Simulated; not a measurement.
All-electron atom: Cf92+ in [He] 2s2 2p2 (the NIST ground configuration).

All-electron calculation, scalar-relativistic Kohn-Sham, SCAN, spin-polarised, spherical densities, finite nucleus; open shells are filled with parallel spins first (spin-orbit coupling, left out, can overturn this in heavy ions); meta-GGA in the generalised Kohn-Sham scheme; Fermi nuclear charge, rms radius 5.84 fm (estimated from 0.836 A^(1/3) + 0.57 fm). Program: a radial shooting solver on a logarithmic mesh with Libxc functionals.

Energy parts (Ry):
| part | energy |
|---|---|
| total | -32834.7138 |
| kinetic | 44332.6360 |
| electron-nucleus | -77922.0080 |
| Hartree | 1023.9197 |
| exchange-correlation | -269.2616 |

Orbitals (lengths in bohr, moments of r in powers of bohr; r(max) is where P^2 peaks):
orbital  occ.  eigenvalue (Ry)      <r^2>    r(max)  <1/r>
1s up       1        -10874.70  0.0002168  0.007202  138.2
1s down     1        -10868.91  0.0002165  0.007200  138.3
2s up       1        -2721.273   0.003051   0.04297  33.61
2s down     1        -2711.379   0.003060   0.04301  33.53
2p up       2        -2366.219   0.002759   0.03709  27.05

The highest occupied level is 2p up at -32194 eV. Summed over all electrons, <r^2> = 0.01206 bohr^2, which gives a Langevin (diamagnetic) susceptibility term of -0.00955 x 10^-6 cm^3/mol. For comparison, the ionisation energy in NIST's Atomic Spectra Database is 36500 eV (theoretical). In exact Kohn-Sham theory the highest level is minus the ionisation energy, but local and semilocal functionals leave it too shallow, through self-interaction and a potential that decays too fast; potentials with the right tail come closer. The spin density at the nucleus is -1263 e/bohr^3 (1s -4837, 2s 3573). The density falls to 0.001 e/bohr^3 at r = 0.22 bohr. The electron density at the nucleus is 1.111e+07 e/bohr^3 (large components only). Spin moment in Bohr magnetons: 2.

Empty levels of this run are not shown, since the potential may be unsettled where no density lies.

The run behind this took 0.1 s of wall time on one thread (processor not recorded).
